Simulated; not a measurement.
`C[BH][Ga]([CH3])[F]` + `NC[SiH3]` → `CBNC[SiH3]` + `[CH3][GaH][F]`  (cleavage of the B–Ga bond)

Calculated with an electronic-structure code (gas phase, PBE0-D4/def2-TZVP geometries, no zero-point term in ΔE). CBS: MP2 limit from def2 TZ/QZ plus the TZ coupled-cluster correction, frozen cores. DFT in def2-TZVPP. For Ga outer-core shells are correlated without core-valence functions, which leaves a few kJ/mol of doubt a bond. Scalar relativity is left out up to krypton. One conformer a species, not always the lowest.

`C[BH][Ga]([CH3])[F]`:

```xyz
12

C     2.283    0.427    0.293
B     0.944    0.102    1.008
Ga   -0.947    0.303    0.137
C    -2.197   -0.775   -0.922
F    -1.643    1.915    0.444
H     3.078    0.757    0.967
H     2.611   -0.563   -0.076
H     2.236    1.081   -0.578
H     1.004   -0.347    2.121
H    -3.159   -0.824   -0.405
H    -1.840   -1.790   -1.103
H    -2.370   -0.286   -1.884
```

`NC[SiH3]`:

Cartesian coordinates in Å:
```
N 0.072 -1.034 1.103
C -0.216 0.306 0.605
Si 0.318 0.457 -1.195
H -0.457 -1.730 0.593
H -0.180 -1.126 2.079
H 0.376 1.029 1.177
H -1.267 0.623 0.703
H -0.337 -0.616 -1.996
H 1.791 0.316 -1.327
H -0.101 1.776 -1.742
```

`CBNC[SiH3]`:

Cartesian coordinates in Å:
```
C -2.270 1.366 -0.317
B -1.364 0.086 -0.276
N -0.200 0.038 0.483
C 0.738 -1.065 0.578
Si 2.424 -0.627 -0.154
H -2.371 1.730 -1.345
H -1.906 2.194 0.298
H -3.288 1.125 0.010
H -1.645 -0.902 -0.902
H 0.074 0.854 1.012
H 0.857 -1.394 1.618
H 0.323 -1.915 0.030
H 2.293 -0.361 -1.610
H 2.938 0.603 0.510
H 3.397 -1.732 0.065
```

`[CH3][GaH][F]`:

Cartesian coordinates in Å:
```
C -0.277 -0.273 -0.847
Ga 0.259 0.164 0.977
F 1.114 1.702 1.127
H -1.278 0.126 -1.035
H 0.409 0.187 -1.559
H -0.308 -1.350 -1.011
H 0.081 -0.556 2.348
```

```csv
level,ΔE (kcal/mol)
PBE0-D4,-39.0
ωB97X-V,-39.2
```

Task: What does CCSD(T)/CBS give? (An estimate is asked.)

Result: Computed: -38.6 kcal/mol. The listed levels differ from it by -0.4, -0.6 kcal/mol.

Largest T1 diagnostic among the species: 0.013.

CCSD(T)/CBS has its own doubt, a few kJ/mol and more with outer-core shells, so smaller differences from it don't rank the levels.

Wall times of runs on species here (7 to 15 atoms): PBE0-D4/def2-TZVPP single point (4 runs), 1.3 to 4.1 s each; wB97X-V/def2-TZVPP single point (4 runs), 3.7 to 11 s each; PBE0-D4/def2-TZVP relaxation (4 runs), 11 to 92 s each; PBE0-D4/def2-TZVP vibrational analysis (2 runs), 39 to 81 s each; CCSD(T)/def2-TZVPP single point (4 runs), 24 s to 6.2 min each. They ran on 2 to 4 threads of various Arm Neoverse and Intel Xeon processors (where recorded). Some hosts were shared, and the program was a development build.
